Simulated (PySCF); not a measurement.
Species: B(NCMe)F3, C2H3BF3N.
Bonds: B1–N2, B1–F8, B1–F9, B1–F10, N2–C3, C3–C4. Hydrogens: H5, H6, H7 on C4.

The closed-shell ground state was solved at several levels (PySCF, density fitting, gas phase, non-relativistic). Geometry: PBE0-D3(BJ)/def2-SVP; no solvent, vibrations or thermal averaging.

```json
{"level": "CAM-B3LYP/def2-SVPD", "basis functions": "173", "HOMO (eV)": "-11.87", "LUMO (eV)": "0.24", "gap (eV)": "12.11", "dipole (D)": "8.80"}
{"level": "PBE0/pcSseg-1", "basis functions": "134", "HOMO (eV)": "-10.08", "LUMO (eV)": "-0.82", "gap (eV)": "9.26", "dipole (D)": "8.74"}
{"level": "B3LYP/pcJ-1", "basis functions": "219", "HOMO (eV)": "-9.73", "LUMO (eV)": "-1.10", "gap (eV)": "8.63", "dipole (D)": "8.70"}
```

Problem. Estimate the row for B3LYP/pcSseg-1, a basis of 134 functions; the other rows only guide the guess.

Solution. HOMO -9.73 eV, LUMO -1.09 eV, gap 8.64 eV, dipole 8.68 D.

Problem. How far do the dipole and the HOMO energy spread over the levels?

Solution. The dipole runs from 8.68 to 8.80 D (mean 8.73 D) and the HOMO from -11.87 to -9.73 eV.

Wall times with 10 atoms in the input: B3LYP/pcSseg-1 NMR shielding, 9.2 s; PBE0/pcSseg-1 NMR shielding, 15 s; TDDFT CAM-B3LYP/def2-SVPD, 30 s; B3LYP/pcJ-1 indirect spin-spin coupling, 37 s. They ran on one thread of Arm Neoverse V1. Each time covers all that its run computed. The hosts were shared with other jobs, which can slow a run.
